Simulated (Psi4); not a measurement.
HF$_{2}$O (SMILES F[OH+]F), charge +1, singlet (typed; the unrestricted solution is spin-contaminated), at a GFN2-xTB geometry, with bond 1-2 at 1.8 times its length; HF/6-31G in Psi4 1.11.

Here is a job for Psi4.
```
memory 2 GB

molecule mol {
1 1
F    -0.165191    1.961524   -0.926679
O     0.159189    0.002840    0.494662
F    -0.050006   -1.095741   -0.273088
H    -0.634258    0.019968    1.155242
}

set {
  basis 6-31g
  reference uhf
  stability_analysis follow
  scf_type pk
}

energy('scf')
print_variables()
```

The log (banner, timings and long lists left out):

```
   => Loading Basis Set <=

    Name: 6-31G
    Role: ORBITAL
    Keyword: BASIS

         ---------------------------------------------------------
                                   SCF
               by Justin Turney, Rob Parrish, Andy Simmonett
                          and Daniel G. A. Smith
                              UHF Reference
         ---------------------------------------------------------

  ==> Geometry <==

    Molecular point group: c1
    Full point group: C1

    Geometry (in Angstrom), charge = 1, multiplicity = 1:

       Center              X                  Y                   Z               Mass
    ------------   -----------------  -----------------  -----------------  -----------------
         F           -0.125528745475     1.661266170598    -0.677271506498    18.998403162730
         O            0.198851254525    -0.297417829402     0.744069493502    15.994914619570
         F           -0.010343745475    -1.395998829402    -0.023680506498    18.998403162730
         H           -0.594595745475    -0.280289829402     1.404649493502     1.007825032230

  Running in c1 symmetry.

  Rotational constants: A =      1.30904  B =      0.16909  C =      0.15181 [cm^-1]
  Rotational constants: A =  39243.89709  B =   5069.30380  C =   4551.03167 [MHz]
  Nuclear repulsion =   65.644485462437231

  Charge       = 1
  Multiplicity = 1
  Electrons    = 26
  Nalpha       = 13
  Nbeta        = 13

  ==> Algorithm <==

  SCF Algorithm Type is PK.
  DIIS enabled.
  MOM disabled.
  Fractional occupation disabled.
  Guess Type is SAD.
  Energy threshold   = 1.00e-06
  Density threshold  = 1.00e-06
  Integral threshold = 1.00e-12

  ==> Primary Basis <==

  Basis Set: 6-31G
    Blend: 6-31G
    Number of shells: 17
    Number of basis functions: 29
    Number of Cartesian functions: 29
    Spherical Harmonics?: false
    Max angular momentum: 1

  ==> Integral Setup <==

  Using in-core PK algorithm.
   Calculation information:
      Number of atoms:                   4
      Number of AO shells:              17
      Number of primitives:             46
      Number of atomic orbitals:        29
      Number of basis functions:        29

      Integral cutoff                 1.00e-12
      Number of threads:                 1

  Performing in-core PK
  Using 189660 doubles for integral storage.
  We computed 10456 shell quartets total.
  Whereas there are 11781 unique shell quartets.

  ==> DiskJK: Disk-Based J/K Matrices <==

    J tasked:                  Yes
    K tasked:                  Yes
    wK tasked:                  No
    Schwarz Cutoff:          1E-12

  Minimum eigenvalue in the overlap matrix is 4.7794697966E-02.
  Reciprocal condition number of the overlap matrix is 1.5319134711E-02.
    Using symmetric orthogonalization.

  ==> Pre-Iterations <==

  SCF Guess: Superposition of Atomic Densities via on-the-fly atomic UHF (no occupation information).

   -------------------------
    Irrep   Nso     Nmo
   -------------------------
     A         29      29
   -------------------------
    Total      29      29
   -------------------------

  ==> Iterations <==

                        Total Energy        Delta E     RMS |[F,P]|

   @UHF iter SAD:  -272.87131864573780   -2.72871e+02   0.00000e+00
   @UHF iter   1:  -272.70045282502201    1.70866e-01   3.02649e-02 ADIIS/DIIS
   @UHF iter   2:  -262.22451855237716    1.04759e+01   1.14746e-01 ADIIS
   @UHF iter   3:  -272.87748412786374   -1.06530e+01   3.96495e-02 ADIIS/DIIS
   @UHF iter   4:  -273.32255800064979   -4.45074e-01   1.41792e-02 ADIIS/DIIS
   @UHF iter   5:  -273.37850749534937   -5.59495e-02   4.82018e-03 ADIIS/DIIS
   @UHF iter   6:  -273.38623751265402   -7.73002e-03   1.56033e-03 ADIIS/DIIS
   @UHF iter   7:  -273.38780563113897   -1.56812e-03   4.49959e-04 ADIIS/DIIS
   @UHF iter   8:  -273.38837784866087   -5.72218e-04   3.37959e-04 ADIIS/DIIS
   @UHF iter   9:  -273.38867576322485   -2.97915e-04   1.77674e-04 ADIIS/DIIS
   @UHF iter  10:  -273.38881879301039   -1.43030e-04   1.55637e-04 ADIIS/DIIS
   @UHF iter  11:  -273.38897868653947   -1.59894e-04   1.35239e-04 ADIIS/DIIS
   @UHF iter  12:  -273.38921527633335   -2.36590e-04   1.13508e-04 ADIIS/DIIS
   @UHF iter  13:  -273.38955910137304   -3.43825e-04   8.92878e-05 DIIS
   @UHF iter  14:  -273.38959291075628   -3.38094e-05   1.15099e-04 ADIIS/DIIS
   @UHF iter  15:  -273.38962885056065   -3.59398e-05   8.07306e-05 DIIS
   @UHF iter  16:  -273.38964039714546   -1.15466e-05   3.30568e-05 DIIS
   @UHF iter  17:  -273.38964130983811   -9.12693e-07   5.37597e-06 DIIS
   @UHF iter  18:  -273.38964133305336   -2.32153e-08   1.19711e-06 DIIS
   @UHF iter  19:  -273.38964133839403   -5.34067e-09   1.30356e-06 DIIS
   @UHF iter  20:  -273.38964134360441   -5.21038e-09   9.60537e-07 DIIS
  Energy and wave function converged.

    Negative totally symmetric eigenvalue detected: -0.362227
    Wavefunction unstable!
    Lowest UHF->UHF stability eigenvalues:
       A -0.362227

    Rotating orbitals by 0.5 * pi / 2 radians along unstable eigenvector.
    Running SCF again with the rotated orbitals.
   @UHF iter  21:  -273.21472123127978   -2.73215e+02   2.38957e-02 ADIIS/DIIS
   @UHF iter  22:  -273.51372087116914   -2.99000e-01   1.47974e-02 ADIIS/DIIS
   @UHF iter  23:  -273.58440135568071   -7.06805e-02   3.14929e-03 ADIIS/DIIS
   @UHF iter  24:  -273.58962816109425   -5.22681e-03   1.80741e-03 ADIIS/DIIS
   @UHF iter  25:  -273.59129697143732   -1.66881e-03   8.12812e-04 ADIIS/DIIS
   @UHF iter  26:  -273.59250611795613   -1.20915e-03   5.80798e-04 ADIIS/DIIS
   @UHF iter  27:  -273.59375520642931   -1.24909e-03   4.63228e-04 ADIIS/DIIS
   @UHF iter  28:  -273.59497787930434   -1.22267e-03   3.45030e-04 ADIIS/DIIS
   @UHF iter  29:  -273.59575523189807   -7.77353e-04   2.24501e-04 ADIIS/DIIS
   @UHF iter  30:  -273.59605695540267   -3.01724e-04   1.30148e-04 ADIIS/DIIS
   @UHF iter  31:  -273.59614543710182   -8.84817e-05   9.63786e-05 DIIS
   @UHF iter  32:  -273.59617995029555   -3.45132e-05   8.72249e-05 DIIS
   @UHF iter  33:  -273.59621496102983   -3.50107e-05   7.44579e-05 DIIS
   @UHF iter  34:  -273.59624720880277   -3.22478e-05   7.14745e-05 DIIS
   @UHF iter  35:  -273.59627135332801   -2.41445e-05   7.00741e-05 DIIS
   @UHF iter  36:  -273.59628366355548   -1.23102e-05   6.99049e-05 DIIS
   @UHF iter  37:  -273.59626373662331    1.99269e-05   6.94603e-05 DIIS
   @UHF iter  38:  -273.59619410469787    6.96319e-05   6.73290e-05 DIIS
   @UHF iter  39:  -273.59593890200267    2.55203e-04   7.47854e-05 DIIS
   @UHF iter  40:  -273.59591090059570    2.80014e-05   7.41843e-05 DIIS
   @UHF iter  41:  -273.59590747757005    3.42303e-06   5.66869e-05 DIIS
   @UHF iter  42:  -273.59551009598721    3.97382e-04   2.95469e-04 ADIIS/DIIS
   @UHF iter  43:  -273.59552311563584   -1.30196e-05   2.63764e-04 ADIIS/DIIS
   @UHF iter  44:  -273.59554583082439   -2.27152e-05   2.31917e-04 ADIIS/DIIS
   @UHF iter  45:  -273.59555470036781   -8.86954e-06   2.12113e-04 ADIIS/DIIS
   @UHF iter  46:  -273.59555576574940   -1.06538e-06   1.91834e-04 ADIIS/DIIS
   @UHF iter  47:  -273.59555568068311    8.50663e-08   7.00419e-05 DIIS
   @UHF iter  48:  -273.59548844945800    6.72312e-05   2.22643e-04 ADIIS/DIIS
   @UHF iter  49:  -273.59551427176251   -2.58223e-05   3.21791e-05 DIIS
   @UHF iter  50:  -273.59550553847185    8.73329e-06   8.86183e-05 DIIS
   @UHF iter  51:  -273.59550942236297   -3.88389e-06   1.20682e-05 DIIS
   @UHF iter  52:  -273.59550954628213   -1.23919e-07   1.01563e-05 DIIS
   @UHF iter  53:  -273.59550955030176   -4.01963e-09   5.21083e-06 DIIS
   @UHF iter  54:  -273.59550958179778   -3.14960e-08   3.00558e-06 DIIS
   @UHF iter  55:  -273.59550960307752   -2.12797e-08   3.02522e-06 DIIS
   @UHF iter  56:  -273.59550961618442   -1.31069e-08   3.00255e-06 DIIS
   @UHF iter  57:  -273.59550954095511    7.52293e-08   3.22278e-06 DIIS
   @UHF iter  58:  -273.59550943176436    1.09191e-07   2.83430e-06 DIIS
   @UHF iter  59:  -273.59550894075721    4.91007e-07   2.30905e-06 DIIS
   @UHF iter  60:  -273.59550840220334    5.38554e-07   1.39995e-06 DIIS
   @UHF iter  61:  -273.59550827771511    1.24488e-07   9.03463e-07 DIIS
    Negative totally symmetric eigenvalue detected: -0.005692
    Wavefunction unstable!
    Lowest UHF->UHF stability eigenvalues:
       A -0.005692

    Rotating orbitals by 0.5 * pi / 2 radians along unstable eigenvector.
    There's still a negative eigenvalue. Try modifying FOLLOW_STEP_SCALE
    or increasing MAX_ATTEMPTS (not available for PK integrals).

  ==> Post-Iterations <==

   @Spin Contamination Metric:   1.119475309E+00
   @S^2 Expected:                0.000000000E+00
   @S^2 Observed:                1.119475309E+00
   @S   Expected:                0.000000000E+00
   @S   Observed:                0.000000000E+00

    Orbital Energies [Eh]
    ---------------------

    Alpha Occupied:

[...]
      13A     -0.853958

    Alpha Virtual:

[...]
      29A      1.856879

    Beta Occupied:

[...]
      13A     -0.909538

    Beta Virtual:

[...]
      29A      1.849800

    Final Occupation by Irrep:
              A
    DOCC [    13 ]
    SOCC [     0 ]
    NA   [    13 ]
    NB   [    13 ]

  @UHF Final Energy:  -273.59550827771511

   => Energetics <=

    Nuclear Repulsion Energy =             65.6444854624372311
    One-Electron Energy =                -503.4366290104547943
    Two-Electron Energy =                 164.1966352703024370
    Total Energy =                       -273.5955082777151119

  UHF NO Occupations:
  HONO-2 :   11  A 1.9974408
  HONO-1 :   12  A 1.9430440
  HONO-0 :   13  A 1.0892630
  LUNO+0 :   14  A 0.9107370
  LUNO+1 :   15  A 0.0569560
  LUNO+2 :   16  A 0.0025592
  LUNO+3 :   17  A 0.0006508

Computation Completed

Properties will be evaluated at   0.000000,   0.000000,   0.000000 [a0]

Properties computed using the SCF density matrix

 Multipole Moments:

 ------------------------------------------------------------------------------------
     Multipole            Electronic (a.u.)      Nuclear  (a.u.)        Total (a.u.)
 ------------------------------------------------------------------------------------

 L = 1.  Multiply by 2.5417464519 to convert [e a0] to [Debye]
 Dipole X            :         -0.1942161           -0.4282840           -0.6225001
 Dipole Y            :         -0.3800809           -0.5144333           -0.8945142
 Dipole Z            :         -0.1342797            1.9816373            1.8473576
 Magnitude           :                                                    2.1448525

 ------------------------------------------------------------------------------------

  Variable Map:
  ----------------------------------------------------------------------------
[...]
  Array Variable Map:
  ----------------------------------------------------------------------------
[...]
[...]
```

Convergence was not reached.
